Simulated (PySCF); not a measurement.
A series of related molecules.

All values: CAM-B3LYP/def2-SVPD (PySCF) at GFN2-xTB geometries, gas phase, one conformer each. Core orbitals are frozen in the response; Δα² is half the sum of the squared differences of the principal polarisabilities.

(1) Rank by polarisability anisotropy Δα, highest first.
A. `[CH2:1]=[N:2][Si:3]([Cl:4])([Cl:5])[C:6]#[C:7][CH3:8]` with C1–N2–Si3–Cl4 -1°
B. `[CH2:1]=[N:2][Si@@H:3]([Cl:4])[C:5]#[C:6][CH3:7]` with C1–N2–Si3–Cl4 -120°
C. `[CH:1]#[C:2][Si@@:3]([Cl:4])([C:5]#[C:6][CH3:7])[N:8]=[CH2:9]` with C2–Si3–N8–C9 -122°

## Answers

(1) B (5.85 Å³), A (5.43 Å³), C (4.64 Å³).

All values together:

```tsv
SMILES	change	formula	μ (D)	HOMO (eV)	LUMO (eV)	α (Å³)	Δα (Å³)	electrons	α per electron (Å³)
C=N[Si@@H](Cl)C#CC	parent	C4H6ClNSi	3.80	-8.56	0.00	13.78	5.85	68	0.203
C=N[Si](Cl)(C#CC)N=C	H on Si replaced by N=CH2	C5H7ClN2Si	2.45	-8.54	-0.09	16.51	5.60	82	0.201
C=N[Si](Cl)(Cl)C#CC	H on Si replaced by Cl	C4H5Cl2NSi	2.56	-8.85	-0.24	15.63	5.43	84	0.186
C#C[Si@@](Cl)(C#CC)N=C	H on Si replaced by ethynyl	C6H6ClNSi	3.69	-8.61	-0.15	16.81	4.64	80	0.210
```

Conformers: `[CH2:1]=[N:2][Si@@H:3]([Cl:4])[C:5]#[C:6][CH3:7]` with C1–N2–Si3–Cl4 -120°; `[CH2:1]=[N:2][Si:3]([Cl:4])([C:5]#[C:6][CH3:7])[N:8]=[CH2:9]` with C1–N2–Si3–Cl4 -127°, N2–Si3–N8–C9 110°; `[CH2:1]=[N:2][Si:3]([Cl:4])([Cl:5])[C:6]#[C:7][CH3:8]` with C1–N2–Si3–Cl4 -1°; `[CH:1]#[C:2][Si@@:3]([Cl:4])([C:5]#[C:6][CH3:7])[N:8]=[CH2:9]` with C2–Si3–N8–C9 -122°.

Task: Give the shifts from the parent, `C=N[Si@@H](Cl)C#CC`.

Result: 
```
                SMILES  change in μ (D)  change in HOMO (eV)  change in LUMO (eV)  change in mean α (Å³)
  C=N[Si](Cl)(C#CC)N=C            -1.35                +0.02                -0.09                  +2.73
   C=N[Si](Cl)(Cl)C#CC            -1.24                -0.29                -0.24                  +1.85
C#C[Si@@](Cl)(C#CC)N=C            -0.11                -0.05                -0.15                  +3.03
```

Cost: 4 timed runs behind this (TDDFT CAM-B3LYP/def2-SVPD; inputs of 13 to 16 atoms) needed 65 s to 2.2 min of wall time each, on one thread of Arm Neoverse N1. The hosts were shared with other jobs.
